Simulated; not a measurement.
# Redistribution: CH8OSi2 + SiH2(OH)(SiH3) → Si3H8O + SiH2(CH3)(OH)

Species: CH8OSi2 `C[SiH2]O[SiH3]`, singlet; SiH2(OH)(SiH3), singlet; Si3H8O `[SiH3]O[SiH2][SiH3]`, singlet; SiH2(CH3)(OH), singlet. The partners trade CH3 for SiH3; both sit on Si, so the bond types are kept.

Shapes, held fixed at every level: PBE0-D4/def2-TZVP. Flexible molecules stand in one conformer, not always the lowest. Programs: an electronic-structure code. Electronic energies: no zero-point or thermal term.

| level | kind | ΔE (kJ/mol) | less CCSD(T)/CBS estimate | core time (sum over the molecules) |
| --- | --- | --- | --- | --- |
| HF/def2-SVP | Hartree–Fock | +3.1 | +2.2 | – |
| PBE-D4/def2-TZVPP | GGA | +1.5 | +0.6 | 32 s |
| r2SCAN0-D4/def2-TZVPP | global hybrid | +1.6 | +0.7 | 51 s |
| wB97M-V/def2-TZVPP | range-separated hybrid | +1.2 | +0.3 | 1.9 min |
| wB97X-V/def2-TZVPP | range-separated hybrid | +1.2 | +0.3 | 79 s |
| CCSD/def2-SVP | coupled cluster or CI | +1.7 | +0.8 | – |
| CCSD(T)/def2-TZVPP | coupled cluster or CI | +1.3 | +0.4 | 8 min |
| CCSD(T)/CBS estimate | coupled cluster or CI | +0.9 | 0.0 | 11 min |

The highest level, CCSD(T)/CBS estimate, gives ΔE = +0.9 kJ/mol; the levels span +0.9 to +3.1. That is about zero within the method's error. The column of differences is taken from that level and isn't an error. No measured value is set beside it here. The CBS estimate extrapolates MP2 from def2-TZVPP and def2-QZVPP and adds CCSD(T) − MP2 in the triple-zeta set, cores frozen. Core time is wall time times threads, on shared x86 and Arm servers, and rough.

Cost: 27 of the runs behind this (inputs of 9 to 12 atoms) took 2 s to 6.1 min of wall time each (median 7.5 s), on 2 to 4 threads of AMD EPYC 7R13 (where recorded), plus one NVIDIA H100 GPU for 2 of the runs. For example: PBE-D4/def2-TZVPP single point (4 runs), 2 to 6 s each on 2 to 4 threads; PBE0-D4/def2-TZVP vibrational analysis (3 runs), 80 s to 6.1 min each on 2 threads. This isn't a like-for-like benchmark. Some hosts and some GPUs were shared, so the times are rough. The program was a development build.
